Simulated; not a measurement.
Reactions of CH5BOSi (`[SiH3]B1CO1`).

Computed with an electronic-structure code on PBE0-D4/def2-TZVP structures; ΔE is electronic, products minus reactants. CCSD(T)/CBS adds triple-zeta CCSD(T) − MP2 to the extrapolated MP2 energy (def2 sets, frozen cores). This one scheme is used for every species. DFT in def2-TZVPP. B3LYP here is the variant with VWN-RPA as its local correlation; programs differ in this. def2 core potentials past Kr. For Cd, Ge, In, Se outer-core shells are correlated without core-valence functions, which leaves a few kJ/mol of doubt a bond. Scalar relativity is left out up to krypton. Each species was taken in one conformer, which may not be the lowest.

| reaction | CCSD(T)/CBS(def2) (kJ/mol) |
| --- | --- |
| `[SiH3]B1CO1` + `C=CCCl` → `B1CO1` + `[SiH3]/C=C\CCl` | ? |
| `[SiH3]B1CO1` + `OB(S)S` → `[SiH3]OB(S)S` + `B1CO1` | -95 |
| `[SiH3]B1CO1` + `C[Se][GeH2][OH]` → `C[Se]B1CO1` + `[OH][GeH2][SiH3]` | -12 |
| `[SiH3]B1CO1` + `O[Si]O` → `O[Si]O[SiH3]` + `B1CO1` | -102 |
| `[SiH3]B1CO1` + `BOC(C)=O` → `CC(=O)O[SiH3]` + `BB1CO1` | 25 |
| `[SiH3]B1CO1` + `N#[C][InH2]` → `[InH2][B]1CO1` + `N#C[SiH3]` | -1 |
| `[SiH3]B1CO1` + `[NH2][Cd][OH]` → `[NH2][Cd][O][SiH3]` + `B1CO1` | ? |
| `[SiH3]B1CO1` + `C1[SiH2]S1` → `[SiH3]C1[SiH2]S1` + `B1CO1` | ? |
| `[SiH3]B1CO1` + `NC[SiH2]F` → `F[SiH2]C[SiH3]` + `NB1CO1` | -205 |
| `[SiH3]B1CO1` + `O[BH][AlH2]` → `[AlH2][BH]O[SiH3]` + `B1CO1` | -87 |

Question: Fill in the missing values. (An estimate is asked.)

Answer: The calculation gave: `[SiH3]B1CO1` + `C=CCCl` → `B1CO1` + `[SiH3]/C=C\CCl`: -0.8 kJ/mol; `[SiH3]B1CO1` + `[NH2][Cd][OH]` → `[NH2][Cd][O][SiH3]` + `B1CO1`: -114.2 kJ/mol; `[SiH3]B1CO1` + `C1[SiH2]S1` → `[SiH3]C1[SiH2]S1` + `B1CO1`: -18.4 kJ/mol.

Largest T1 diagnostic: 0.016, for `BB1CO1`.

Wall times of runs on species here (5 to 12 atoms): PBE0-D4/def2-TZVPP single point (26 runs), 0.6 to 7.5 s each; PBE0-D4/def2-TZVP vibrational analysis (21 runs), 16 s to 3.8 min each. They ran on 2 to 4 threads of various AMD EPYC, Arm Neoverse and Intel Xeon processors (where recorded). Some hosts were shared, and the program was a development build.
